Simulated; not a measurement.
Reactions of BF2GaH2, SMILES `F[BH][GaH][F]`.

Isolated molecules relaxed with PBE0-D4/def2-TZVP; ΔE leaves out vibrations. CCSD(T)/CBS is the MP2 limit (def2-TZVPP, def2-QZVPP) plus CCSD(T) − MP2 in def2-TZVPP, frozen cores. This one scheme is used for every species. Functionals use def2-TZVPP. For Ga outer-core shells are correlated without core-valence functions, which leaves a few kJ/mol of doubt a bond. Scalar relativity is left out up to krypton. One conformer a species, not always the lowest.

| reaction | r2SCAN-D4 (eV) | CCSD(T)/CBS(def2) (eV) |
| --- | --- | --- |
| `F[BH][GaH][F]` + `C=C(C)C` → `[F][GaH2]` + `CC(C)=CBF` | -0.66 | -0.56 |
| `F[BH][GaH][F]` + HCl → `[F][GaH][Cl]` + `BF` | -1.51 | -1.49 |
| `F[BH][GaH][F]` + `C=[C](F)[GaH2]` → `C=[C]([GaH2])[GaH][F]` + `FBF` | -2.67 | -2.83 |
| `F[BH][GaH][F]` + `O=CN[SiH3]` → `FBN[SiH3]` + `O=[CH][GaH][F]` | -0.81 | -0.90 |
| `F[BH][GaH][F]` + `BN[SiH3]` → `B[NH][GaH][F]` + `FB[SiH3]` | -0.03 | -0.02 |
| `F[BH][GaH][F]` + `CO[SiH3]` → `FBO[SiH3]` + `[CH3][GaH][F]` | -2.85 | -2.86 |
| `F[BH][GaH][F]` + `O=COCS` → `FBOCS` + `O=[CH][GaH][F]` | -1.08 | -1.16 |
| `F[BH][GaH][F]` + `FC[SiH3]` → `[F][GaH][SiH3]` + `FBCF` | -0.75 | -0.68 |
| `F[BH][GaH][F]` + `BO` → `BOBF` + `[F][GaH2]` | -1.55 | -1.52 |
| `F[BH][GaH][F]` + `CC(C)N` → `CC(C)[NH][GaH][F]` + `BF` | -0.75 | -0.82 |

Largest T1 diagnostic: 0.016, for `O=[CH][GaH][F]`.

Wall times of runs on species here: PBE0-D4/def2-TZVP vibrational analysis (26 runs), 1.5 s to 5.4 min each. They ran on 2 to 4 threads of various AMD EPYC, Arm Neoverse and Intel Xeon processors (where recorded), plus one NVIDIA H100 GPU for one of the runs. Some shared hosts and GPUs; development build.
